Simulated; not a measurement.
Isolated molecules relaxed with PBE0-D4/def2-TZVP; ΔE leaves out vibrations. CCSD(T)/CBS adds triple-zeta CCSD(T) − MP2 to the extrapolated MP2 energy (def2 sets, frozen cores). DFT in def2-TZVPP. One conformer a species, not always the lowest.

`CCCCCCC=O` → `CCCC(=O)CCC`  (isomerisation)

```tsv
level	ΔE (kcal/mol)
r2SCANh	-8.5
MP2/def2-TZVPP	-7.3
CCSD/def2-TZVPP	-7.1
CCSD(T)/def2-TZVPP	-7.2
```

Question: What does CCSD(T)/CBS give? (An estimate is asked.)

Answer: Computed: -7.4 kcal/mol. The listed levels differ from it by -1.1, 0.1, 0.3, 0.2 kcal/mol.

Largest T1 diagnostic among the species: 0.012.

Leaving LDA and LC-ωPBE aside and taking each functional with its dispersion term where it has one, the values, not all of them listed here, spread over 1.0 kcal/mol, from r2SCAN-D4 to B2PLYP. LDA lies −0.8 kcal/mol from PBE without D4.

CCSD(T)/CBS has its own doubt, a few kJ/mol and more with outer-core shells, so smaller differences from it don't rank the levels.

Wall-clock times of runs on species here (22 atoms): LC-wPBE/def2-TZVPP single point (2 runs), 3.1 to 4.6 s each; PBE0-D4/def2-TZVP relaxation (2 runs), 34 to 36 s each. They ran on one NVIDIA H100 GPU, with 2 threads of AMD EPYC 7R13. The hosts and some GPUs were shared, so the times are rough. The program was a development build.
